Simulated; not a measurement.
Problem. Species: the francium ion Fr+. Configuration: [Rn] (the NIST ground configuration). Calculated with a radial shooting solver on a logarithmic mesh with Libxc functionals: scalar-relativistic Kohn-Sham, SOGGA, spin-polarised, spherical densities, point nucleus. Some entries of the table are withheld. Estimate them.

orbital,occ.,eigenvalue (hartree),<r^2> (bohr^2),<r> (bohr)
1s,2,-3726.074,0.0003052,0.01479
2s,2,-681.7978,0.004596,0.06219
2p,6,-576.1586,0.004006,0.05720
3s,2,-168.3149,0.02947,0.1605
3p,6,-138.5582,0.03104,0.1635
3d,10,-110.5668,0.02576,(1)
4s,2,-40.85454,0.1383,0.3502
4p,6,-31.11898,(2),0.3752
4d,10,-20.59347,0.1765,0.3915
4f,14,-9.16491,0.1864,0.3972
5s,2,-8.34091,0.6282,0.7496
5p,6,(3),(4),0.8475
5d,10,(5),1.222,1.034
6s,2,(6),3.470,1.759
6p,6,-0.63815,5.639,2.233

Solution. 
(1) 3d <r> (bohr): 0.1484
(2) 4p <r^2> (bohr^2): 0.1598
(3) 5p eigenvalue (hartree): -5.46475
(4) 5p <r^2> (bohr^2): 0.8071
(5) 5d eigenvalue (hartree): -2.30827
(6) 6s eigenvalue (hartree): -1.23892

The calculation behind this took 0.35 s of wall time on one thread (processor not recorded).
